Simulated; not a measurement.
Starting geometry of a relaxation: HI2Si (intended: SMILES I[SiH]I), bond Si2-I3 stretched by 1.4 A.

```xyz
4

I     -2.3214    -0.7804    -0.0166
Si    -0.2865     0.4868     0.6086
I      2.9217    -1.4287    -0.4296
H     -0.3137     1.7224    -0.1624
```
Charge 0, spin multiplicity 2.

Q: Describe the outcome of relaxing it with PBE0/def2-TZVP with def2 ECPs, unrestricted.

A: After 12 energy evaluations the energy has fallen by 217.0 kJ/mol and the intended bonds are there. Against the start: Newly counted as bonds: Si2–I3 (3.88 → 2.44 Å). The end point (Cs): minimum.

Final geometry:
Bond lengths (Å): I1–Si2 2.435, Si2–I3 2.435, Si2–H4 1.491; angles (°): I1–Si2–I3 113.0, I1–Si2–H4 107.5, I3–Si2–H4 107.5.

At the end point <S²> = 0.75. Spin–orbit coupling is left out, which matters for heavy atoms. Bonds are judged by distance (1.2 times the sum of covalent radii, 1.32 for bridging hydrogen, 1.5 where pieces are held stiffly; atoms across a flat four-ring of two O, N, S or halogen bridges, and doubly bridged s-block atoms, are not joined).
